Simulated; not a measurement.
Values are calculated unless marked as measured or tabulated.
Ds0.8+, 109.2 electrons, occupied as [He] 2s2 2p(up 3, down 2.2) 3s2 3p6 3d10 4s2 4p6 4d10 4f14 5s2 5p6 5d10 5f14 6s2 6p6 6d9 7s1 (fractional occupations, a model configuration).

Level of theory: scalar-relativistic Kohn-Sham, LDA (Slater exchange, Perdew-Wang correlation), spin-polarised, spherical densities, finite nucleus; open shells are filled with parallel spins first (spin-orbit coupling, left out, can overturn this in heavy ions); Fermi nuclear charge, rms radius 6.05 fm (estimated from 0.836 A^(1/3) + 0.57 fm) (a radial shooting solver on a logarithmic mesh with Libxc functionals).

Energy parts (eV):
total: -1192557.24
kinetic: 1556551.36
electron-nucleus: -3159844.00
Hartree: 427764.06
exchange-correlation: -17028.64

Orbitals (lengths in bohr, moments of r in powers of bohr; r(max) is where P^2 peaks):
orbital  occ.  eigenvalue (eV)      <r^2>    r(max)
1s up       1        -183289.3  0.0001501  0.005542
1s down     1        -183270.7  0.0001501  0.005541
2s up       1        -37214.82   0.002177   0.03552
2s down     1        -37189.61   0.002178   0.03552
2p up       3        -28427.16   0.002216   0.03256
2p down   2.2        -28399.99   0.002218   0.03257
3s up       1        -9966.707    0.01407    0.1022
3s down     1        -9962.407    0.01407    0.1023
3p up       3        -7605.979    0.01660    0.1100
3p down     3        -7601.621    0.01661    0.1100
3d up       5        -6123.028    0.01407   0.09075
3d down     5        -6118.810    0.01408   0.09081
4s up       1        -2827.679    0.06274    0.2262
4s down     1        -2826.458    0.06277    0.2263
4p up       3        -2060.408    0.07838    0.2514
4p down     3        -2059.199    0.07843    0.2515
4d up       5        -1492.052    0.08408    0.2534
4d down     5        -1490.893    0.08415    0.2535
4f up       7        -950.7978    0.07610    0.2133
4f down     7        -950.6641    0.07611    0.2134
5s up       1        -725.0616     0.2425    0.4508
5s down     1        -724.6305     0.2426    0.4509
5p up       3        -469.0841     0.3225    0.5136
5p down     3        -468.6734     0.3227    0.5137
5d up       5        -262.3839     0.4143    0.5642
5d down     5        -262.0120     0.4145    0.5644
6s up       1        -131.0758      1.031    0.9005
6s down     1        -130.6917      1.029    0.9003
5f up       7         -70.8711     0.6270    0.6280
5f down     7         -70.6932     0.6255    0.6279
6p up       3         -63.8831      1.630     1.092
6p down     3         -63.2937      1.623     1.091
7s up       1         -15.5462      6.814     2.137
6d up       5         -14.6301      3.743     1.444
7s down     0         -14.6211      6.956     2.140
6d down     4         -13.7620      3.749     1.439

The highest occupied level is 6d down at -13.762 eV. The configuration is held as typed, so some empty levels lie below it. The electron density at the nucleus is 3.351e+07 e/bohr^3 (large components only). The density falls to 0.001 e/bohr^3 at r = 4.12 bohr.

Time and hardware: the run behind this took 0.34 s of wall time on one thread (processor not recorded).
